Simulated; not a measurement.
Values are calculated unless marked as measured or tabulated.
Task: The table gives one normalised radial function P(r) = r R(r) (large component) of At2+ in [Hg] 6p3 (r in bohr). Code: a radial shooting solver on a logarithmic mesh with Libxc functionals. Model: Dirac Kohn-Sham, exchange-only LDA, spin-unpolarised, spherical densities, point nucleus; open shells are shared between the two j in proportion to 2j + 1.

r	P
0.003421	0.0067
0.004015	0.0089
0.004711	0.0117
0.005529	0.0153
0.006488	0.0199
0.007553	0.0253
0.008864	0.0323
0.0104	0.0409
0.01221	0.0511
0.01432	0.0628
0.01681	0.0758
0.01973	0.0894
0.02315	0.1025
0.02717	0.1134
0.03188	0.1197
0.03741	0.1184
0.0439	0.1064
0.05152	0.0810
0.06046	0.0411
0.07095	-0.0115
0.08326	-0.0706
0.09771	-0.1255
0.1147	-0.1612
0.1346	-0.1625
0.1579	-0.1190
0.1853	-0.0324
0.2175	0.0793
0.2552	0.1824
0.2995	0.2370
0.3514	0.2125
0.4124	0.1033
0.4839	-0.0641
0.5679	-0.2365
0.6665	-0.3511
0.7821	-0.3594
0.9178	-0.2454
1.077	-0.0321
1.254	0.2156
1.471	0.4648
1.727	0.6498
2.026	0.7385
2.378	0.7246
2.791	0.6264
3.275	0.4787
3.843	0.3213
4.51	0.1871
5.292	0.0930
6.21	0.0386
7.288	0.0131
8.552	0.0035
10.04	0.0007
11.78	0.0001
13.82	0.0000

Which n and l does it have? It may be an empty orbital.

Result: n = 6, l = 1: the number of nodes gives n - l - 1 = 4, the rise at small r points to l (this Dirac orbital starts as r^gamma with gamma = sqrt((l + 1)^2 - (Z/c)^2) = 1.90; the j = 3/2 orbital of l + 1 starts with the same power, but with a smaller coefficient, and then steepens), and the extent must fit the shell. The curve is that of 6p3/2; the two j differ most near the nucleus, where j = l - 1/2 has the larger amplitude, and in heavy atoms j = l - 1/2 is also the more compact. 6p3/2: eigenvalue -21.048 eV, 4 radial nodes at r = 0.0687, 0.194, 0.457, 1.10 bohr, <r> = 2.45 bohr, 90 % of the charge inside 3.55 bohr.

The run behind this needed 0.29 s of wall time on one thread (processor not recorded).
